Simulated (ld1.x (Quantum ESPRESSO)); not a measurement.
**Logarithmic derivatives: erbium (Er), TM semilocal**

ld1.x (Quantum ESPRESSO) 7.5 input, shortened:

```
&input
   title='Er', zed=68., rel=1, dft='PZ', iswitch=3,
   config='[Xe] 4f12 5d0 6s0 6p0'
 /
 &inputp
   pseudotype=1, tm=.true., lloc=2,
   nlcc=.true., new_core_ps=.true., rcore=0.95
 /
4
5S  1  0   2.00   0.00  1.50  1.50  0.0
5P  2  1   6.00   0.00  2.15  2.15  0.0
4F  4  3  12.00   0.00  0.90  0.90  0.0
5D  3  2   0.00   0.00  3.30  3.30  0.0
 &test
   configts(1)='4f12 5s2 5p6 5d0 6s0 6p0'
 /
```

The phase is arctan(r·u′/u) with u = r·R(r), unwrapped; energies in Ry, scanned from -7 to 5 Ry. A pole is an energy at which the radial function vanishes at the test radius. The pseudo phase is shifted by a multiple of π to meet the all-electron one at the reference energy, and phase errors are pseudo minus all-electron; the curves can meet again beyond the range given. Levels narrower than the energy grid can be missing from the lists of poles. n/a: not evaluated, since a narrow level or a reset projector energy made the automatic matching unsafe.

| channel | radius (bohr) | reference energy (Ry) | poles, all-electron | poles, pseudo | unbroken range about the reference energy with phases within 0.05 rad | phase error 1 Ry above the reference energy (rad) |
| --- | --- | --- | --- | --- | --- | --- |
| s | 3.62 | -4.89 | -0.24, 4.46 | -0.31, 3.97 | n/a | n/a |
| p | 3.62 | -3.01 | -3.00, 0.68 | -3.00, 0.54, 4.86 | below -1.0 | -0.001 |
| d | 3.62 | -1.00 | -0.76, 2.42 | -0.75, 2.62 | below 0.2 | +0.028 |
| f | 3.62 | -1.30 | -1.30, 1.32 | -1.30, 1.33 | below 2.7 | +0.001 |

A Bessel basis up to 400 Ry misses an occupied level by 0.03 Ry, so cutoffs and ghosts were not judged.

Phases in the p channel:

| E (Ry) | all-electron | pseudo |
| --- | --- | --- |
| -7.00 | 1.456 | 1.456 |
| -6.74 | 1.453 | 1.453 |
| -6.48 | 1.450 | 1.450 |
| -6.22 | 1.447 | 1.447 |
| -5.96 | 1.444 | 1.444 |
| -5.70 | 1.440 | 1.440 |
| -5.44 | 1.436 | 1.436 |
| -5.18 | 1.431 | 1.431 |
| -4.92 | 1.426 | 1.426 |
| -4.66 | 1.421 | 1.421 |
| -4.40 | 1.414 | 1.414 |
| -4.14 | 1.407 | 1.407 |
| -3.88 | 1.397 | 1.397 |
| -3.62 | 1.385 | 1.385 |
| -3.36 | 1.366 | 1.366 |
| -3.10 | 1.270 | 1.270 |
| -2.84 | -1.742 | -1.742 |
| -2.58 | -1.781 | -1.781 |
| -2.32 | -1.809 | -1.809 |
| -2.06 | -1.841 | -1.842 |
| -1.80 | -1.885 | -1.887 |
| -1.54 | -1.952 | -1.956 |
| -1.28 | -2.069 | -2.080 |
| -1.02 | -2.323 | -2.361 |
| -0.76 | -3.022 | -3.157 |
| -0.50 | -3.983 | -4.083 |
| -0.24 | -4.379 | -4.429 |
| 0.02 | -4.542 | -4.575 |
| 0.28 | -4.630 | -4.657 |
| 0.54 | -4.688 | -4.713 |
| 0.80 | -4.732 | -4.759 |
| 1.06 | -4.769 | -4.801 |
| 1.32 | -4.806 | -4.848 |
| 1.58 | -4.847 | -4.905 |
| 1.84 | -4.896 | -4.992 |
| 2.10 | -4.967 | -5.157 |
| 2.36 | -5.087 | -5.608 |
| 2.62 | -5.353 | -6.756 |
| 2.88 | -6.127 | -7.376 |
| 3.14 | -7.103 | -7.580 |
| 3.40 | -7.460 | -7.676 |
| 3.66 | -7.605 | -7.732 |
| 3.92 | -7.682 | -7.770 |
| 4.18 | -7.730 | -7.799 |
| 4.44 | -7.764 | -7.822 |
| 4.70 | -7.790 | -7.842 |
| 4.96 | -7.811 | -7.861 |

Time and hardware: the calculation behind this took 3.7 s (wall time) on one thread (processor not recorded).
